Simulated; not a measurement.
Kinetic energies: the exact non-interacting value of the Kohn-Sham orbitals and orbital-free approximations, as 100 (|E| - |E exact|)/|E exact|, negative where the magnitude is too small. Species: B3+ [He]; Ra60+ [Ar] 3d10. Calculated with a radial shooting solver on a logarithmic mesh with Libxc functionals: non-relativistic Kohn-Sham, exchange-only PBE, spin-polarised, spherical densities, point nucleus. Every spin shell is full or empty, so the densities are truly spherical. Functionals are evaluated on that one density, not self-consistently.

\begin{tabular}{lrr}
functional & B3+ & Ra60+ \\ \hline
exact (hartree) & 21.9356 & 20095.8 \\
Thomas-Fermi & -9.18 & -4.76 \\
von Weizsacker & 0.00 & -59.97 \\
TF + vW & +90.82 & +35.27 \\
TF + vW/9 & +1.93 & -0.31 \\
TF + vW/5 & +10.82 & +3.24 \\
LC94 & +1.49 & +0.38 \\
APBEK & +1.37 & +0.41 \\
Thakkar & +1.73 & -0.32 \\
Pearson & -3.04 & -0.64 \\
LKT & +61.46 & +18.95 \\
PG1 & +54.01 & +15.06 \\
DePristo-Kress & +1.96 & +0.21 \\
Ernzerhof & +5.62 & +0.04 \\
\end{tabular}

Timing: of two timed runs behind this, the shorter took 0.06 s of wall time and the longer 0.12 s, on one thread (processor not recorded).
